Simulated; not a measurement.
Results of a calculation; reference values are marked as such.
Removal energies from the lawrencium ion Lr13+, [Hg] 5f(5/2: 6, 7/2: 2) 6p(1/2: 2, 3/2: 0), by Delta-SCF beside the eigenvalue of the level emptied. Level of theory: Dirac Kohn-Sham, relativistic LDA (MacDonald-Vosko exchange, VWN5 correlation), spin-unpolarised, spherical densities, finite nucleus; Fermi nuclear charge, rms radius of each element as measured or else 0.836 A^(1/3) + 0.57 fm (a radial shooting solver on a logarithmic mesh with Libxc functionals). Sub-shells are occupied by j as written (lower j first in brackets).

| removed from | final configuration | Delta-SCF (eV) | -eigenvalue (eV) |
|---|---|---|---|
| 5f7/2 | [Hg] 5f(5/2: 6, 7/2: 1) 6p(1/2: 2, 3/2: 0) | 248.28 | 235.56 |
| 5f5/2 | [Hg] 5f(5/2: 5, 7/2: 2) 6p(1/2: 2, 3/2: 0) | 252.10 | 239.24 |
| 6p1/2 | [Hg] 5f(5/2: 6, 7/2: 2) 6p(1/2: 1, 3/2: 0) | 261.10 | 251.08 |
| 6s1/2 | [Xe] 4f14 5d10 5f(5/2: 6, 7/2: 2) 6s1 6p(1/2: 2, 3/2: 0) | 292.65 | 282.14 |

Timing: 5 timed runs behind this needed 0.27 to 0.28 s of wall time each (median 0.27 s), on one thread (processor not recorded).
